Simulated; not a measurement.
Species: La III. Configuration: [Xe] 5d1 (the NIST ground configuration).

Calculated with a radial shooting solver on a logarithmic mesh with Libxc functionals: scalar-relativistic Kohn-Sham, BLYP, spin-polarised, spherical densities, point nucleus; open shells are filled with parallel spins first (spin-orbit coupling, left out, can overturn this in heavy ions).

Energy parts (eV):
part                      energy
total                 -231117.30
kinetic                244489.64
electron-nucleus      -558606.74
Hartree                 88538.09
exchange-correlation    -5538.29

Orbitals (lengths in bohr, moments of r in powers of bohr; r(90%) holds 90 % of the orbital's charge):
orbital  occ.  eigenvalue (eV)   <1/r>  r(90%)      <r>
1s down     1        -38770.50   62.02  0.0452  0.02507
1s up       1        -38770.50   62.02  0.0452  0.02507
2s up       1        -6182.495   14.28   0.166   0.1074
2s down     1        -6182.462   14.28   0.166   0.1074
2p up       3        -5542.640   13.55   0.153  0.09424
2p down     3        -5542.615   13.55   0.153  0.09424
3s up       1        -1331.998   5.170   0.419   0.2852
3s down     1        -1331.983   5.170   0.419   0.2852
3p up       3        -1127.728   4.900   0.424   0.2832
3p down     3        -1127.712   4.900   0.424   0.2832
3d up       5        -834.1887   4.647   0.407   0.2600
3d down     5        -834.1620   4.647   0.407   0.2600
4s up       1        -278.8664   2.152   0.940   0.6541
4s down     1        -278.8150   2.151   0.940   0.6542
4p up       3        -212.4364   1.984    1.01   0.6931
4p down     3        -212.3901   1.984    1.01   0.6932
4d up       5        -116.3529   1.724    1.15   0.7677
4d down     5        -116.3063   1.724    1.15   0.7676
5s up       1         -51.5098  0.8514    2.23    1.554
5s down     1         -51.1655  0.8549    2.22    1.549
5p up       3         -34.9138  0.7286    2.61    1.793
5p down     3         -34.4555  0.7320    2.60    1.787
4f up       0         -16.8827   1.149    2.01    1.160
4f down     0         -16.7174   1.156    1.98    1.149
5d up       1         -14.8510  0.4928    3.93    2.604
5d down     0         -14.3213  0.4896    3.99    2.629
6s up       0         -13.7820  0.3424    5.29    3.723
6s down     0         -13.4892  0.3371    5.34    3.763
6p up       0         -10.1012  0.2861    6.36    4.455

The highest occupied level is 5d up at -14.851 eV. The configuration is held as typed, so some empty levels lie below it. Spin moment in Bohr magnetons: 1. For comparison, the ionisation energy in NIST's Atomic Spectra Database is 19.177 eV (measured). In exact Kohn-Sham theory the highest level is minus the ionisation energy, but local and semilocal functionals leave it too shallow, through self-interaction and a potential that decays too fast; potentials with the right tail come closer. Summed over all electrons, <r^2> = 47.66 bohr^2, which gives a Langevin (diamagnetic) susceptibility term of -37.8 x 10^-6 cm^3/mol.

The run behind this took 0.25 s of wall time on one thread (processor not recorded).
